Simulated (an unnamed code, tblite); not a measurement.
Forces on WCp(NO)2(CN) (C₆H₅N₃O₂W) at its r2SCAN-D4/def2-SVP geometry. Total charge 0; singlet.

In the def2 sets W takes a core potential; there is no spin–orbit coupling. The xTB rows come from tblite. Single mean-field runs in def2-TZVP are fitted with def2-universal-jkfit. The restricted singlet is unstable towards broken spin symmetry in Hartree–Fock (as tested in another run); at PBE0-D4/def2-TZVP this wasn't settled.

GFN2-xTB (tblite), largest force 2.81 eV/Å:

```xyz
17
positions Å, forces eV/Å
W     0.585    0.063   -0.528    0.206   -1.220   -0.300
C    -1.736    0.238    0.074    0.687   -0.073   -0.249
C    -1.002    0.872    1.119    0.311   -0.129   -0.362
C    -0.182   -0.102    1.751    0.316   -0.020   -0.657
C    -0.403   -1.355    1.091    0.085    0.336   -0.323
C    -1.364   -1.144    0.057    0.380    0.258    0.009
H    -2.451    0.724   -0.591   -0.113   -0.168    0.316
H    -1.034    1.933    1.363   -0.243   -0.274    0.171
H     0.497    0.076    2.586   -0.347   -0.111    0.056
H     0.065   -2.306    1.347   -0.309    0.156    0.130
H    -1.758   -1.906   -0.617   -0.132    0.103    0.318
N     0.536   -0.298   -2.332    0.260    0.624    1.767
O     0.389   -0.620   -3.448   -0.065   -0.176   -0.434
N     2.320   -0.534   -0.365   -1.652    0.883   -0.337
O     3.367   -1.015   -0.159    0.401   -0.239    0.081
C     1.008    2.107   -0.671    0.626    2.731   -0.249
N     1.164    3.268   -0.678   -0.411   -2.683    0.063
```

PBE-D4/def2-TZVP (unnamed code), largest force 0.70 eV/Å:

```
W -0.253 0.050 0.242
C -0.084 0.101 -0.113
C 0.024 0.194 -0.002
C 0.126 0.038 0.105
C 0.097 -0.157 0.007
C -0.021 -0.138 -0.125
H 0.093 -0.067 0.081
H 0.011 -0.130 -0.037
H -0.083 -0.025 -0.109
H -0.056 0.120 -0.033
H 0.052 0.095 0.083
N -0.009 0.163 0.508
O -0.045 -0.186 -0.673
N -0.488 0.222 -0.020
O 0.637 -0.278 0.081
C -0.010 -0.023 0.012
N 0.009 0.022 -0.005
```

PBE0-D4/def2-TZVP (unnamed code), largest force 1.64 eV/Å:

```
W 0.271 -0.441 -0.276
C 0.165 -0.030 -0.005
C 0.090 -0.085 -0.117
C 0.023 0.004 -0.167
C -0.018 0.135 -0.106
C 0.112 0.095 0.054
H 0.261 -0.186 0.236
H 0.022 -0.376 -0.098
H -0.244 -0.071 -0.306
H -0.158 0.348 -0.102
H 0.154 0.278 0.235
N -0.184 -0.179 -0.346
O 0.183 0.292 1.004
N 0.295 -0.249 0.189
O -0.937 0.442 -0.238
C 0.165 1.627 0.044
N -0.201 -1.602 -0.001
```

Wall times with 17 atoms in the input: PBE-D4/def2-TZVP single point in the unnamed code, 2.8 s on one NVIDIA H100 GPU, with 2 threads; PBE0-D4/def2-TZVP single point in the unnamed code, 3 s on one NVIDIA H100 GPU, with 2 threads. They ran on 2 threads of AMD EPYC 7R13, plus one NVIDIA H100 GPU. The hosts and some GPUs were shared with other jobs. The unnamed code was a development build.
